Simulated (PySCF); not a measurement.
Chloro(dimethyl sulfide)gold(I), C2H6AuClS, as a triplet at the geometry of the source list (core potentials on Au). The triplet is an excited state: the ground state of this gold(I) complex is a closed-shell singlet.

The PySCF input:
```python
from pyscf import gto, scf, dft

mol = gto.M(
    atom='''
Au    1.618600   -1.580700    0.010300
Cl    3.699800   -2.331900    0.394000
C    -0.216700    0.795000   -1.330700
S    -0.541200   -0.714300   -0.362900
C    -0.958000    0.052600    1.236600
H     0.543800    1.394400   -0.841200
H    -1.146000    1.348900   -1.427200
H     0.130200    0.477600   -2.308400
H    -0.149800    0.699800    1.560600
H    -1.099200   -0.753500    1.948800
H    -1.881600    0.612200    1.120100
''',
    basis='def2-sv(p)',
    ecp={'Au': 'def2-sv(p)'},
    charge=0,
    spin=2,
    verbose=5,
)

mf = dft.UKS(mol)
mf.xc = 'r2scan'
mf = mf.density_fit(auxbasis='def2-universal-jkfit')
mf.kernel()
```

**Question.** What is the computed number of basis functions (DF-R2SCAN/def2-SV(P) (PySCF))?

**Answer.** 101

**Question.** What is the computed Mulliken (on the basis functions themselves) charges in atom order (DF-R2SCAN/def2-SV(P))?

**Answer.** Au1 -0.20, Cl2 -0.12, C3 -0.37, S4 -0.02, C5 -0.37, H6 0.18, H7 0.17, H8 0.19, H9 0.18, H10 0.19, H11 0.17

**Question.** Give the dipole moment at the level DF-R2SCAN/def2-SV(P).

**Answer.** 5.30 D

**Question.** What nuclear repulsion energy does DF-R2SCAN/def2-SV(P) give?

**Answer.** 369.7639 Eh

These values belong to the state on which the SCF converged, which isn't shown to be the lowest.
